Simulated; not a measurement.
Pb IV, configuration [Xe] 4f14 5d9 6s1 6d1 (not the ground configuration). Calculated with a radial shooting solver on a logarithmic mesh with Libxc functionals: Dirac Kohn-Sham, PBE, spin-unpolarised, spherical densities, point nucleus; open shells fill j = l - 1/2 first.

Radial electron density D(r) = 4 pi r^2 rho(r):

```
   r/bohr * D(r) (the largest magnitude, 154, reaches the edge; | marks zero)
 0.001146 |     *
 0.001334 |      *
 0.001566 |        *
 0.001823 |         *
 0.002139 |            *
 0.002491 |              *
 0.002923 |                  *
 0.003403 |                     *
 0.003993 |                         *
 0.004649 |                            *
 0.005412 |                                *
 0.006351 |                                    *
 0.007393 |                                       *
 0.008676 |                                         *
   0.0101 |                                          *
  0.01185 |                                          *
   0.0138 |                                         *
  0.01619 |                                       *
  0.01885 |                                     *
  0.02212 |                                     *
  0.02575 |                                       *
  0.03022 |                                          *
  0.03518 |                                               *
  0.04096 |                                                    *
  0.04806 |                                                      *
  0.05596 |                                                     *
  0.06566 |                                                 *
  0.07644 |                                            *
  0.08971 |                                           *
   0.1044 |                                             *
   0.1226 |                                                 *
   0.1427 |                                                   *
   0.1674 |                                              *
   0.1949 |                                     *
   0.2269 |                              *
   0.2663 |                             *
     0.31 |                                *
   0.3638 |                                  *
   0.4235 |                              *
    0.497 |                     *
   0.5786 |              *
    0.679 |          *
   0.7904 |        *
   0.9276 |       *
     1.08 |      *
    1.267 |    *
    1.475 |  *
    1.717 | *
    2.015 |*
    2.346 |*
    2.753 *
    3.205 *
    3.761 *
    4.379 *
    5.139 *
    5.982 *
     7.02 *
    8.173 *
    9.591 *
```

D(r) has 4 maxima, at r = 0.0108, 0.0496, 0.137, 0.352 bohr, and minima at 0.0213, 0.0883, 0.250 bohr, inside which lie 2.04, 11.07, 30.02 electrons.

Time and hardware: the run behind this took 0.21 s on one thread of Arm Neoverse V2. The host was shared, so the time is rough.
